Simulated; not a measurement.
trans-Ru(SiMe3)2(CO)4 (C₁₀H₁₈O₄RuSi₂), 35 atoms. Hardware: 2 threads of AMD EPYC 7R13 on a shared host and a share (18 GiB) of an NVIDIA H100 80GB HBM3.

In the def2 sets Ru takes a core potential; there is no spin–orbit coupling. Correlated methods freeze 24 core orbitals; core or outer-core shells of Ru are correlated, in sets that lack core-valence functions. Single mean-field runs in def2-TZVP are fitted with def2-universal-jkfit.

How many basis functions does each of these runs have, and roughly what does it cost? PBE0-D4/def2-SVP, charge 0 singlet, energy, from earlier orbitals; PBE-D4/def2-SVP, charge 0 singlet, energy, from earlier orbitals; PBE-D4/def2-SVP, charge 0 singlet, relaxation, 4 steps; r2SCANh-D4/def2-TZVP, charge 0 singlet, energy, from earlier orbitals; r2SCAN-D4/def2-TZVP, charge 0 singlet, energy, from earlier orbitals; RPA@PBE/def2-SVP, charge 0 singlet, energy, from earlier orbitals; PBE0-D4/def2-TZVP, charge 0 singlet, energy, from earlier orbitals; MP2/def2-SVP, charge 0 singlet, energy, from earlier orbitals; PBE-D4/def2-TZVP, charge 0 singlet, energy and forces, from earlier orbitals.

Other jobs shared the machine, so times can vary by a factor of up to 3.

```
                                                                         run  functions  fitting or Cholesky vectors  wall time  peak host memory (GiB)
          PBE0-D4/def2-TZVP, charge 0 singlet, energy, from earlier orbitals        656                         1893      3.6 s                     1.1
            PBE-D4/def2-SVP, charge 0 singlet, energy, from earlier orbitals        353                         3887      3.6 s                     1.1
               MP2/def2-SVP, charge 0 singlet, energy, from earlier orbitals        353                         3576      4.2 s                    0.99
           PBE0-D4/def2-SVP, charge 0 singlet, energy, from earlier orbitals        353                         3927      4.6 s                     1.1
PBE-D4/def2-TZVP, charge 0 singlet, energy and forces, from earlier orbitals        656                         1893      5.5 s                     1.1
        r2SCAN-D4/def2-TZVP, charge 0 singlet, energy, from earlier orbitals        656                         1893      5.5 s                     1.1
       r2SCANh-D4/def2-TZVP, charge 0 singlet, energy, from earlier orbitals        656                         1893        6 s                     1.1
           RPA@PBE/def2-SVP, charge 0 singlet, energy, from earlier orbitals        353                         3576      6.5 s                     1.9
                      PBE-D4/def2-SVP, charge 0 singlet, relaxation, 4 steps        353                         3887       15 s                     1.1
```
